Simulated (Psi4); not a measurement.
H2Al2F4O2, singlet, geometry from GFN2-xTB (such geometries of metal compounds can be far from the true shape); CCSD/STO-3G in Psi4.

Starting point, a job that works:

Input for Psi4:
```
memory 2 GB

molecule mol {
0 1
Al    1.321330    0.151551   -0.004336
Al   -1.321330   -0.151551    0.004336
O    -0.139225    1.213896    0.001075
H    -0.248175    2.163820    0.001916
F     2.102528    0.239878    1.431257
F     2.092924    0.241323   -1.445024
O     0.139225   -1.213896   -0.001075
H     0.248175   -2.163820   -0.001916
F    -2.092924   -0.241323    1.445024
F    -2.102528   -0.239878   -1.431257
}

set {
  basis sto-3g
  reference rhf
}

energy('ccsd')
print_variables()
```

It converges to -1019.64960 Eh.

Edit:
```diff
-energy('ccsd')
+energy('ccd')
 print_variables()
```

Q: What happens when this is run?

A: Dropping the s turns CCSD into CCD (coupled-cluster doubles), a real method that Psi4 does not offer under these settings. The program stops before any SCF cycle: `psi4.driver.p4util.exceptions.MissingMethodError: Method=ccd is not available for any derivative level under conditions CC_TYPE=CONV, REFERENCE=RHF, FREEZE_CORE=FALSE, QC_MODULE=(auto). See https://psicode.org/psi4manual/master/introduction.html#ss-ccd`.

Edit:
```diff
   reference rhf
+  docc [41, 1]
 }
```

Q: What does the program do after this edit?

A: docc doesn't fit the electrons and irreps. The program stops before any SCF cycle: `Fatal Error: Got 42 alpha electrons, expected 40.`.

Edit:
```diff
+symmetry d2h
 }
```

Q: What does the program do after this edit?

A: The geometry is very nearly D2h, but Psi4 detects only Ci in these coordinates, and it refuses a group forced in the molecule block that is higher than the one it detects. The program stops before any SCF cycle: `Fatal Error: User specified point group (D2h) is not a subgroup of the highest ...`.
